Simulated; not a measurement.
`FC(F)(F)C[O][GaH2]` and `FCC(F)(F)F` differ in one atom or group.

PBE0-D4/def2-TZVP geometries, multiplicity 1. Each molecule was computed in one conformer, which needn't be the lowest.

Scalar relativity is left out up to krypton.

```csv
property,`FC(F)(F)C[O][GaH2]`
HOMO–LUMO gap (PBE/def2-TZVPP) / eV,4.75
size of the dipole moment (ωB97M-V/def2-TZVPP) / D,2.27
LUMO energy (ωB97M-V/def2-TZVPP) / eV,0.23
LUMO energy (PBE/def2-TZVPP) / eV,-2.26
HOMO energy (ωB97M-V/def2-TZVPP) / eV,-10.90
LUMO energy (B3LYP/def2-TZVPP) / eV,-1.76
```

**Question.** What does the change do to each property? (Best estimate.)

**Answer.** Computed: 
```tsv
property	`FCC(F)(F)F`	shift
HOMO–LUMO gap (PBE/def2-TZVPP) / eV	8.81	4.06
size of the dipole moment (ωB97M-V/def2-TZVPP) / D	1.97	-0.30
LUMO energy (ωB97M-V/def2-TZVPP) / eV	2.85	2.62
LUMO energy (PBE/def2-TZVPP) / eV	0.18	2.44
HOMO energy (ωB97M-V/def2-TZVPP) / eV	-12.93	-2.03
LUMO energy (B3LYP/def2-TZVPP) / eV	0.87	2.63
```

With PBE0 the HOMO falls by 1.95 eV and the LUMO rises by 2.71 eV, so the gap widens by about 4.66 eV. PBE moves the HOMO by -1.61 eV and ωB97M-V by -2.03 eV. The zero-point energy changes by -40.7 kJ/mol with -9 modes. Dipoles are sizes alone; their direction can turn.

B3LYP here is the variant with VWN-RPA as its local correlation; programs differ in this.

Positive LUMOs are unbound, so they and the gaps depend on the basis.

Wall-clock times of runs on species here (8 to 11 atoms): PBE0-D4/def2-TZVPP single point (2 runs), 1.9 to 4.5 s each; B97M-V/def2-TZVPP single point (2 runs), 7 to 14 s each; PBE0-D4/def2-TZVP relaxation (2 runs), 12 s to 2 min each; PBE0-D4/def2-TZVP vibrational analysis (2 runs), 81 s to 4.6 min each. They ran on 4 threads of Arm Neoverse V2 (where recorded). Some hosts were shared with other jobs. The program was a development build.
